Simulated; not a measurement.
Values are calculated unless marked as measured or tabulated.
Pt III, 76 electrons, occupied as [Xe] 4f14 5d8. Level of theory: scalar-relativistic Kohn-Sham, BP86, spin-unpolarised, spherical densities, point nucleus (a radial shooting solver on a logarithmic mesh with Libxc functionals).

Local quantities along the radius. ELF = 1/(1 + alpha^2) is the electron localisation function; alpha = (tau - tau_W)/tau_unif compares the Pauli kinetic energy density with that of the uniform gas; s = |grad rho|/(2 (3 pi^2)^(1/3) rho^(4/3)) is the reduced gradient; 4 pi r^2 rho is in e/bohr; r v_xc is r times the local exchange-correlation potential (hartree bohr). tau is taken from the large components.

r (bohr),ELF,alpha,s,4 pi r^2 rho,r v_xc
0.001885,0.999,0.02840,0.6886,24.22,-0.1945
0.002554,0.999,0.03392,0.6338,35.90,-0.2320
0.003489,0.998,0.04354,0.6034,51.72,-0.2788
0.004729,0.996,0.06037,0.5970,70.11,-0.3315
0.006409,0.991,0.09301,0.6134,88.85,-0.3882
0.008755,0.973,0.1658,0.6536,103.4,-0.4450
0.01187,0.899,0.3353,0.7067,107.8,-0.4915
0.01608,0.651,0.7325,0.7268,102.0,-0.5242
0.02197,0.361,1.329,0.5918,95.57,-0.5508
0.02978,0.391,1.249,0.3465,105.5,-0.6160
0.04035,0.648,0.7378,0.2872,132.1,-0.7712
0.05513,0.735,0.5998,0.3986,145.5,-0.8865
0.07471,0.503,0.9944,0.4799,125.3,-0.9037
0.1013,0.362,1.327,0.2844,114.1,-0.9380
0.1383,0.657,0.7229,0.2438,133.9,-1.173
0.1875,0.648,0.7367,0.4548,114.2,-1.220
0.2541,0.278,1.610,0.3745,74.24,-1.091
0.3471,0.598,0.8201,0.1724,84.22,-1.370
0.4704,0.693,0.6656,0.4054,74.35,-1.462
0.6376,0.390,1.250,0.5871,37.37,-1.251
0.8641,0.419,1.179,0.4201,22.11,-1.192
1.18,0.648,0.7369,0.5253,15.41,-1.215
1.6,0.492,1.016,0.8150,7.546,-1.071
2.168,0.225,1.856,1.303,2.568,-0.8509
2.962,0.053,4.226,2.572,0.5409,-0.5867
4.015,0.004,15.04,6.631,0.05779,-0.2688
5.441,0.000,104.3,23.49,0.002317,-0.2354

On this mesh the ELF has minima near r = 0.026, 0.10, 0.25, 0.74 bohr, which separate the shells, and maxima near 0.055 (0.74), 0.16 (0.72), 0.40 (0.71), 1.2 (0.65).

The run behind this took 0.22 s (wall time) on one thread (processor not recorded).
